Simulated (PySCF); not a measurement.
This PySCF input asks for the NMR shieldings of `C=C(CBr)[B@@H-]([PH3+])Br`, C$_{3}$H$_{8}$BBr$_{2}$P; the geometry comes from GFN2-xTB.

```python
import basis_set_exchange as bse
import numpy as np
from pyscf import gto, dft
from pyscf.prop import nmr

atoms = """
C    -1.566955    1.454270   -0.189669
C    -0.839236    0.417762    0.211200
C    -1.466209   -0.938868    0.213461
Br   -0.754680   -2.005671   -1.293846
B     0.675028    0.496545    0.726779
P     1.887389   -0.615008   -0.307620
Br    1.605608    2.205973    0.238600
H    -2.593154    1.351007   -0.509294
H    -1.169882    2.455375   -0.204863
H    -1.218299   -1.513964    1.104831
H    -2.544337   -0.909631    0.064606
H     0.813925    0.246646    1.882944
H     1.939209   -0.345772   -1.656157
H     3.192851   -0.293841    0.022351
H     2.034330   -1.996834   -0.325235
"""
names = dict.fromkeys(["C", "Br", "B", "P", "H"], "pcSseg-1")
basis = {el: gto.basis.parse(bse.get_basis(n, elements=[el], fmt="nwchem")) for el, n in names.items()}
mol = gto.M(atom=atoms, basis=basis, charge=0, verbose=0)
mf = dft.RKS(mol, xc="PBE0")
mf.grids.level = 2
mf.grids.alignment = dft.numint.BLKSIZE   # the property module wants whole blocks of grid points
mf.conv_tol = 1e-9
mf.kernel()

calc = nmr.RKS(mf)   # GIAO
C = mf.mo_coeff
Co = C[:, mf.mo_occ > 0]
resp = mf.gen_response(singlet=True, hermi=2)
def vind(x):   # induced exchange potential for any number of trial vectors
    d = np.einsum("pi,xij,qj->xpq", C, 2 * x.reshape(-1, C.shape[1], Co.shape[1]), Co, optimize=True)
    return np.einsum("xpq,pi,qj->xij", resp(d - d.transpose(0, 2, 1)), C, Co, optimize=True).ravel()
mo1, _ = nmr.rhf.solve_mo1(calc, with_cphf=vind)
sigma = calc.kernel(mo1)
for i, s in enumerate(sigma):   # ppm
    w = np.linalg.eigvalsh((s + s.T) / 2)
    print("%2d %-2s iso %8.1f  s11 %8.1f  s22 %8.1f  s33 %8.1f" % (i, mol.atom_pure_symbol(i), w.mean(), *w))
```

Q: Give the expected output.

A: 
```
 0 C  iso     49.9  s11    -56.7  s22     56.8  s33    149.7
 1 C  iso     30.1  s11    -89.1  s22     13.4  s33    166.0
 2 C  iso    129.9  s11     95.5  s22    142.5  s33    151.8
 3 Br iso   2184.9  s11   1678.2  s22   2058.1  s33   2818.4
 4 B  iso    123.1  s11    102.0  s22    123.3  s33    143.9
 5 P  iso    476.6  s11    419.9  s22    465.7  s33    544.3
 6 Br iso   2646.1  s11   2409.1  s22   2696.3  s33   2833.0
 7 H  iso     25.6  s11     22.2  s22     24.4  s33     30.2
 8 H  iso     25.5  s11     21.9  s22     23.1  s33     31.7
 9 H  iso     27.4  s11     22.7  s22     25.8  s33     33.6
10 H  iso     27.3  s11     20.8  s22     26.3  s33     34.7
11 H  iso     28.1  s11     23.9  s22     28.0  s33     32.3
12 H  iso     27.5  s11     23.1  s22     27.3  s33     32.1
13 H  iso     27.4  s11     20.8  s22     26.6  s33     34.7
14 H  iso     26.4  s11     18.9  s22     26.0  s33     34.2
```

These numbers come from an equivalent density-fitted implementation of the same equations, which agrees with the script to about 0.01 ppm for H and up to a few tenths of a ppm for heavy atoms, so last digits may differ.

Relativistic effects, spin–orbit coupling among them, are left out; they matter for Br and for the light atoms bonded to it.

Size and cost of the density-fitted run: 214 basis functions, 82 s wall time on 1 thread of an Arm Neoverse N1, shared host; peak memory 1.1 GiB.
